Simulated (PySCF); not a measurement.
## Broadened absorption spectrum of C6H7F3NP

Species: C6H7F3NP.
SMILES: `CP(n1cccc1)C(F)(F)F`

Method: PySCF, TDDFT wB97X-D/def2-SVPD, vertical, gas phase, core orbitals frozen in the response. The structure is a single PBE0-D3(BJ)/def2-SVP conformer in the gas phase; no vibrational or solvent corrections. Torsions of this conformer, `[CH3:1][P:2]([n:3]1[cH:4][cH:5][cH:6][cH:7]1)[C:8]([F:9])([F:10])[F:11]`: C1–P2–N3–C4 136°, C1–P2–C8–F9 -74°.

Computed states:

```json
{"state": "S1", "E (eV)": "5.93", "f": "0.029"}
{"state": "S2", "E (eV)": "6.25", "f": "0.033"}
{"state": "S3", "E (eV)": "6.43", "f": "0.073"}
{"state": "S4", "E (eV)": "6.69", "f": "0.106"}
{"state": "S5", "E (eV)": "6.87", "f": "0.062"}
{"state": "S6", "E (eV)": "6.97", "f": "0.033"}
{"state": "S7", "E (eV)": "7.02", "f": "0.065"}
{"state": "S8", "E (eV)": "7.27", "f": "0.069"}
{"state": "S9", "E (eV)": "7.47", "f": "0.068"}
{"state": "S10", "E (eV)": "7.49", "f": "0.108"}
```

Each state is given a Gaussian of 0.5 eV full width at half maximum, with ε(max) = 2.175×10⁸ f / Δν̃ (Δν̃ the width in cm⁻¹). The width is an assumption, not a result. The curve ends short of the highest state used, and states not computed would add to its high-energy end.

Question: Give the broadened spectrum and its maxima.

Answer: 
```json
{"λ (nm)": "180.0", "ε (L mol⁻¹ cm⁻¹)": "13018"}
{"λ (nm)": "181.4", "ε (L mol⁻¹ cm⁻¹)": "12979"}
{"λ (nm)": "182.8", "ε (L mol⁻¹ cm⁻¹)": "12756"}
{"λ (nm)": "184.1", "ε (L mol⁻¹ cm⁻¹)": "12397"}
{"λ (nm)": "185.5", "ε (L mol⁻¹ cm⁻¹)": "11882"}
{"λ (nm)": "186.9", "ε (L mol⁻¹ cm⁻¹)": "11277"}
{"λ (nm)": "188.3", "ε (L mol⁻¹ cm⁻¹)": "10623"}
{"λ (nm)": "189.6", "ε (L mol⁻¹ cm⁻¹)": "9998"}
{"λ (nm)": "191.0", "ε (L mol⁻¹ cm⁻¹)": "9320"}
{"λ (nm)": "192.4", "ε (L mol⁻¹ cm⁻¹)": "8644"}
{"λ (nm)": "193.8", "ε (L mol⁻¹ cm⁻¹)": "7970"}
{"λ (nm)": "195.1", "ε (L mol⁻¹ cm⁻¹)": "7345"}
{"λ (nm)": "196.5", "ε (L mol⁻¹ cm⁻¹)": "6678"}
{"λ (nm)": "197.9", "ε (L mol⁻¹ cm⁻¹)": "6026"}
{"λ (nm)": "199.3", "ε (L mol⁻¹ cm⁻¹)": "5403"}
{"λ (nm)": "200.6", "ε (L mol⁻¹ cm⁻¹)": "4862"}
{"λ (nm)": "202.0", "ε (L mol⁻¹ cm⁻¹)": "4331"}
{"λ (nm)": "203.4", "ε (L mol⁻¹ cm⁻¹)": "3858"}
{"λ (nm)": "204.8", "ε (L mol⁻¹ cm⁻¹)": "3441"}
{"λ (nm)": "206.1", "ε (L mol⁻¹ cm⁻¹)": "3098"}
{"λ (nm)": "207.5", "ε (L mol⁻¹ cm⁻¹)": "2767"}
{"λ (nm)": "208.9", "ε (L mol⁻¹ cm⁻¹)": "2464"}
{"λ (nm)": "210.3", "ε (L mol⁻¹ cm⁻¹)": "2181"}
{"λ (nm)": "211.6", "ε (L mol⁻¹ cm⁻¹)": "1931"}
{"λ (nm)": "213.0", "ε (L mol⁻¹ cm⁻¹)": "1671"}
{"λ (nm)": "214.4", "ε (L mol⁻¹ cm⁻¹)": "1424"}
{"λ (nm)": "215.8", "ε (L mol⁻¹ cm⁻¹)": "1191"}
{"λ (nm)": "217.1", "ε (L mol⁻¹ cm⁻¹)": "991"}
{"λ (nm)": "218.5", "ε (L mol⁻¹ cm⁻¹)": "797"}
{"λ (nm)": "219.9", "ε (L mol⁻¹ cm⁻¹)": "628"}
{"λ (nm)": "221.3", "ε (L mol⁻¹ cm⁻¹)": "483"}
{"λ (nm)": "222.6", "ε (L mol⁻¹ cm⁻¹)": "372"}
{"λ (nm)": "224.0", "ε (L mol⁻¹ cm⁻¹)": "275"}
{"λ (nm)": "225.4", "ε (L mol⁻¹ cm⁻¹)": "199"}
{"λ (nm)": "226.8", "ε (L mol⁻¹ cm⁻¹)": "141"}
{"λ (nm)": "228.1", "ε (L mol⁻¹ cm⁻¹)": "101"}
{"λ (nm)": "229.5", "ε (L mol⁻¹ cm⁻¹)": "69"}
{"λ (nm)": "230.9", "ε (L mol⁻¹ cm⁻¹)": "46"}
{"λ (nm)": "232.3", "ε (L mol⁻¹ cm⁻¹)": "30"}
{"λ (nm)": "233.6", "ε (L mol⁻¹ cm⁻¹)": "20"}
{"λ (nm)": "235.0", "ε (L mol⁻¹ cm⁻¹)": "13"}
{"λ (nm)": "236.4", "ε (L mol⁻¹ cm⁻¹)": "8"}
{"λ (nm)": "237.8", "ε (L mol⁻¹ cm⁻¹)": "5"}
{"λ (nm)": "239.1", "ε (L mol⁻¹ cm⁻¹)": "3"}
```

Maxima: 180 nm (6.87 eV), ε about 13000, made up of S4 (31%), S5 (26%), S6 (12%) and S7 (21%) (ε in L mol⁻¹ cm⁻¹; maxima over ε = 5, shares over 10%).

Question: On this curve, what absorbance would a 10⁻³ mol/L sample give at 222 nm over a 1 cm path?

Answer: 222 nm is 5.585 eV, where ε is about 420 L mol⁻¹ cm⁻¹, so A = ε c l ≈ 0.42 (Beer–Lambert, with the gas-phase spectrum and the assumed width).

Question: What would ε be at 6.87 eV, the highest of these maxima, with half the width (0.25 eV)?

Answer: About 14600 L mol⁻¹ cm⁻¹ against 13000, a factor of about 1.1; a lone state at its own centre would give exactly 2.

Question: Coming from long wavelengths, where does ε first pass 100 L mol⁻¹ cm⁻¹?

Answer: At about 228 nm (5.44 eV), 0.50 eV below S1.

Timing: the TDDFT wB97X-D/def2-SVPD run behind this (18 atoms in its input) took 4.2 min of wall time on one thread of Intel Xeon at 2.5 GHz, with a peak memory of 1.4 GiB. The host was shared, so the time is rough.
